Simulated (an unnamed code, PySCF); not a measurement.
Noncovalent pair: H2 (SMILES [H][H]) (first 2 atoms) with C3H6O (SMILES CC(C)=O); geometry from B3LYP-D3(BJ)/def2-TZVP.
(charge 0, multiplicity 1):
```json
[
 {"atom": "H", "x (Å)": "-0.3482", "y (Å)": "-0.2317", "z (Å)": "-0.3703"},
 {"atom": "H", "x (Å)": "-0.2552", "y (Å)": "-0.4321", "z (Å)": "0.3424"},
 {"atom": "C", "x (Å)": "0.4779", "y (Å)": "-0.2766", "z (Å)": "5.1418"},
 {"atom": "C", "x (Å)": "0.2883", "y (Å)": "0.0225", "z (Å)": "3.6715"},
 {"atom": "C", "x (Å)": "0.3503", "y (Å)": "1.4782", "z (Å)": "3.2671"},
 {"atom": "O", "x (Å)": "0.0969", "y (Å)": "-0.8574", "z (Å)": "2.8640"},
 {"atom": "H", "x (Å)": "1.4693", "y (Å)": "0.0527", "z (Å)": "5.4638"},
 {"atom": "H", "x (Å)": "-0.2495", "y (Å)": "0.2783", "z (Å)": "5.7394"},
 {"atom": "H", "x (Å)": "0.3699", "y (Å)": "-1.3432", "z (Å)": "5.3235"},
 {"atom": "H", "x (Å)": "0.2522", "y (Å)": "1.5743", "z (Å)": "2.1887"},
 {"atom": "H", "x (Å)": "-0.4518", "y (Å)": "2.0345", "z (Å)": "3.7593"},
 {"atom": "H", "x (Å)": "1.2921", "y (Å)": "1.9242", "z (Å)": "3.5962"}
]
```

Basis-set superposition error: the interaction energy with monomers in their own basis, and in the dimer's basis (counterpoise).

Codes used: the unnamed code with Gaussian orbitals; PySCF for 6-31G* rows. Values without a source in brackets are computed.

```
level                uncorrected (kJ/mol)  counterpoise (kJ/mol)  difference
-------------------  --------------------  ---------------------  ----------
SVWN5/def2-TZVPPD                    -7.4                   -7.4         0.1
BLYP/def2-TZVPPD                      0.0                    0.1         0.1
revPBE/def2-TZVPPD                    0.1                    0.2         0.1
PBE0/def2-TZVPPD                     -2.7                   -2.7         0.0
wB97X-V/def2-TZVPPD                  -3.6                   -3.6         0.1
wB97M-V/def2-TZVPPD                  -3.4                   -3.2         0.1
B2PLYP/def2-TZVPPD                   -2.2                   -2.0         0.2
MP2/6-31G*                           -4.6                   -0.2         4.4
SCS-MP2/aug-cc-pVDZ                  -3.3                   -1.7         1.6
SCS-MP2/aug-cc-pVTZ                  -3.0                   -2.3         0.7
```

The error is largest for MP2/6-31G* (4.4 kJ/mol) and smallest for PBE0/def2-TZVPPD (0.0 kJ/mol).
